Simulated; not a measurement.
A geometry optimisation was started from the structure below. C5H10S, drawn as CC1(C)CCS1.

```xyz
16

C     -0.1989    -0.0832    -0.2641
C      1.9272     0.2792     0.2897
C      0.5827     0.2954     0.9959
S      1.2661    -0.1734    -1.3458
C     -1.1607     1.0171    -0.7283
C     -0.8897    -1.4479    -0.1556
H      2.4037     1.2825     0.2677
H      2.6010    -0.5109     0.6844
H      0.3372     1.3086     1.3839
H      0.5332    -0.4738     1.7979
H     -1.6006     0.7503    -1.7127
H     -0.6270     1.9861    -0.8341
H     -1.9818     1.1423     0.0094
H     -0.1631    -2.2329     0.1460
H     -1.3275    -1.7340    -1.1356
H     -1.7017    -1.4055     0.6013
```
Charge 0, spin multiplicity 1.

Method: PBE0-D3(BJ)/def2-TZVP, restricted.

After 6 energy evaluations the energy has fallen by 19.20 kJ/mol and the intended bonds are there. The end point (Cs): first-order saddle, 84i cm⁻¹. The lowest imaginary mode moves mainly H8, H7, H9, H10, C2. The symmetry of the start probably held the run here.
Displaced along the imaginary mode, the structure relaxes by a further 2.17 kJ/mol and now the bonds are those of the previous point (now against before: another conformation, C–C–C–C torsions 95/135° against 115°). The end point (C1): minimum.

Final geometry:
Distances (Å): C1–C3 1.542, C1–S4 1.856, C1–C5 1.516, C1–C6 1.510, C2–C3 1.529, C2–S4 1.826, C2–H7 1.091, C2–H8 1.089, C3–H9 1.094, C3–H10 1.092, C5–H11 1.092, C5–H12 1.092, C5–H13 1.096, C6–H14 1.091, C6–H15 1.093, C6–H16 1.095; angles (°): C3–C1–S4 89.8, C3–C1–C5 112.7, C3–C1–C6 115.8, S4–C1–C5 111.2, S4–C1–C6 114.1, C5–C1–C6 111.6, C3–C2–S4 91.3, C3–C2–H7 113.9, C3–C2–H8 116.1, S4–C2–H7 111.4, S4–C2–H8 114.0, H7–C2–H8 109.3, C1–C3–C2 96.9, C1–C3–H9 114.6, C1–C3–H10 110.2, C2–C3–H9 115.7, C2–C3–H10 110.5, H9–C3–H10 108.5, C1–S4–C2 77.2, C1–C5–H11 110.9, C1–C5–H12 111.4, C1–C5–H13 110.0, H11–C5–H12 107.9, H11–C5–H13 108.2, H12–C5–H13 108.3, C1–C6–H14 111.1, C1–C6–H15 111.0, C1–C6–H16 110.0, H14–C6–H15 108.3, H14–C6–H16 108.6, H15–C6–H16 107.7.

Another start of this set ends 13.44 kJ/mol lower at this level (C[C@@H]1SC1(C)C; C1). Bonds are judged by distance (1.2 times the sum of covalent radii, 1.32 for bridging hydrogen, 1.5 where pieces are held stiffly; atoms across a flat four-ring of two O, N, S or halogen bridges, and doubly bridged s-block atoms, are not joined).
